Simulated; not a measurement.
Results of a calculation; reference values are marked as such.
Neutral fermium, configuration [Rn] 5f12 7s2. Level of theory: scalar-relativistic Kohn-Sham, LDA (Slater exchange, VWN5 correlation), spin-polarised, spherical densities, finite nucleus; open shells are filled with parallel spins first (spin-orbit coupling, left out, can overturn this in heavy ions); Fermi nuclear charge, rms radius 5.89 fm (estimated from 0.836 A^(1/3) + 0.57 fm); hard spherical wall at 15 bohr (a radial shooting solver on a logarithmic mesh with Libxc functionals).

Local quantities along the radius. ELF = 1/(1 + alpha^2) is the electron localisation function; alpha = (tau - tau_W)/tau_unif compares the Pauli kinetic energy density with that of the uniform gas (summed over spins). tau is taken from the large components.

r (bohr)	ELF	alpha
0.0006975	1.000	0.01638
0.0009683	1.000	0.01940
0.001344	0.999	0.02398
0.001866	0.999	0.03132
0.00257	0.998	0.04358
0.003567	0.996	0.06710
0.004952	0.987	0.1165
0.006874	0.948	0.2334
0.009543	0.782	0.5279
0.01325	0.445	1.117
0.01839	0.347	1.372
0.02553	0.581	0.8497
0.03544	0.748	0.5809
0.0488	0.588	0.8371
0.06775	0.350	1.362
0.09405	0.618	0.7857
0.1306	0.631	0.7649
0.1812	0.322	1.451
0.2516	0.669	0.7029
0.3493	0.570	0.8694
0.4848	0.331	1.423
0.673	0.637	0.7543
0.9269	0.476	1.050
1.287	0.486	1.028
1.786	0.448	1.109
2.479	0.184	2.107
3.442	0.242	1.769
4.778	0.773	0.5419
6.633	0.927	0.2807
9.208	0.848	0.4240
12.78	0.182	2.116

On this mesh the ELF has minima near r = 0.018, 0.068, 0.18, 0.48, 1.1, 2.9 bohr, which separate the shells, and maxima near 0.035 (0.75), 0.11 (0.70), 0.30 (0.71), 0.67 (0.64), 1.5 (0.51), 6.6 (0.93).

Timing: the calculation behind this took 0.48 s (wall time) on one thread (processor not recorded).
